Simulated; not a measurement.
Basis sets compared for Ho(CH2SiH3)3 (C₃H₁₅HoSi₃). Charge 0, multiplicity 5. Geometry PBE-D4/def2-SVP. The program on 4 threads of Intel Xeon on a shared host; times are rough, and most runs start from earlier orbitals.

Cartesian coordinates in Å:
```
Ho -0.0360 -0.1784 0.3218
C 0.6975 2.0022 -0.2767
Si 1.6780 2.1552 1.2768
H 1.3327 1.9393 -1.1874
H -0.0667 2.7951 -0.4115
H 1.4632 0.7513 1.9588
H 3.1787 2.2318 1.2032
H 1.1523 3.0949 2.3270
C 0.8760 -1.7331 -1.1733
Si 1.1053 -1.0130 -2.8856
H 1.8329 -2.1812 -0.8146
H 0.1197 -2.5563 -1.2203
H -0.1152 -0.1980 -3.2686
H 2.2826 -0.0653 -2.9128
H 1.3120 -2.0076 -4.0081
C -2.4075 -0.3491 0.4598
Si -2.3197 -0.9452 2.2029
H -2.8419 0.6715 0.3701
H -2.9460 -1.0388 -0.2221
H -2.5844 -2.4109 2.4141
H -0.7846 -0.8285 2.5297
H -2.9290 -0.1357 3.3169
```

In the def2 sets Ho takes a core potential; there is no spin–orbit coupling. With an open 4f shell the SCF may have ended on a state above the lowest.

```tsv
level	functions	energy (Eh)	HOMO (eV)	LUMO (eV)	wall time
PBE-D4/def2-SVP	248	-1939.2711	-5.36	-4.38	51 s
PBE0-D4/def2-SVP	248	-1939.1966	-6.61	-1.38	2.5 min
```

**Question.** Estimate the rows for PBE-D4/def2-TZVP (with forces), PBE0-D4/def2-TZVP.

**Answer.** 
```json
{"level": "PBE-D4/def2-TZVP (with forces)", "functions": "386", "energy (Eh)": "-1939.7429", "HOMO (eV)": "-5.43", "LUMO (eV)": "-4.48", "wall time": "2.4 min"}
{"level": "PBE0-D4/def2-TZVP", "functions": "386", "energy (Eh)": "-1939.6573", "HOMO (eV)": "-6.62", "LUMO (eV)": "-1.44", "wall time": "20 min"}
```
